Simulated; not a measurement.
Species: the curium ion Cm3+. Configuration: [Rn] 5f7.

All-electron calculation, non-relativistic Kohn-Sham, LDA (Slater exchange, Perdew-Wang correlation), spin-polarised, spherical densities, point nucleus; open shells are filled with parallel spins first (spin-orbit coupling, left out, can overturn this in heavy ions); relativity is left out, which matters for an element this heavy. Program: a radial shooting solver on a logarithmic mesh with Libxc functionals.

Energy parts (eV):
total: -772402.82
kinetic: 772199.93
electron-nucleus: -1830391.79
Hartree: 298188.09
exchange-correlation: -12399.06

Orbitals (lengths in bohr, moments of r in powers of bohr; <r^-3> diverges for s and p1/2):
orbital,occ.,eigenvalue (eV),<r^4>,<r^-3>
1s down,1,-109708.7,2.765e-07,-
1s up,1,-109708.7,2.765e-07,-
2s up,1,-19216.52,0.00004295,-
2s down,1,-19216.39,0.00004294,-
2p up,3,-18624.62,0.00002653,32130
2p down,3,-18624.55,0.00002653,32130
3s up,1,-4929.350,0.001363,-
3s down,1,-4928.209,0.001363,-
3p up,3,-4636.092,0.001176,7339
3p down,3,-4635.028,0.001176,7340
3d up,5,-4086.355,0.0007437,1342
3d down,5,-4085.536,0.0007435,1343
4s up,1,-1288.421,0.02562,-
4s down,1,-1287.781,0.02559,-
4p up,3,-1150.979,0.02609,1934
4p down,3,-1150.314,0.02604,1934
4d up,5,-893.6530,0.02648,326.8
4d down,5,-892.9165,0.02641,326.9
4f up,7,-535.2439,0.02538,86.22
4f down,7,-534.2389,0.02527,86.24
5s up,1,-302.7180,0.4311,-
5s down,1,-298.7944,0.4278,-
5p up,3,-247.9814,0.5144,481.1
5p down,3,-243.9182,0.5108,484.9
5d up,5,-151.3820,0.8088,68.54
5d down,5,-147.0763,0.8077,69.10
6s up,1,-63.6767,10.30,-
6s down,1,-60.9469,11.05,-
6p up,3,-47.8795,16.11,80.31
6p down,3,-45.6779,17.63,74.83
5f up,7,-39.6803,3.866,10.07
5f down,0,-35.5631,4.479,9.846

The highest occupied level is 5f up at -39.680 eV. Summed over all electrons, <r^2> = 52.55 bohr^2, which gives a Langevin (diamagnetic) susceptibility term of -41.6 x 10^-6 cm^3/mol.

Timing: the run behind this took 0.45 s of wall time on one thread (processor not recorded).
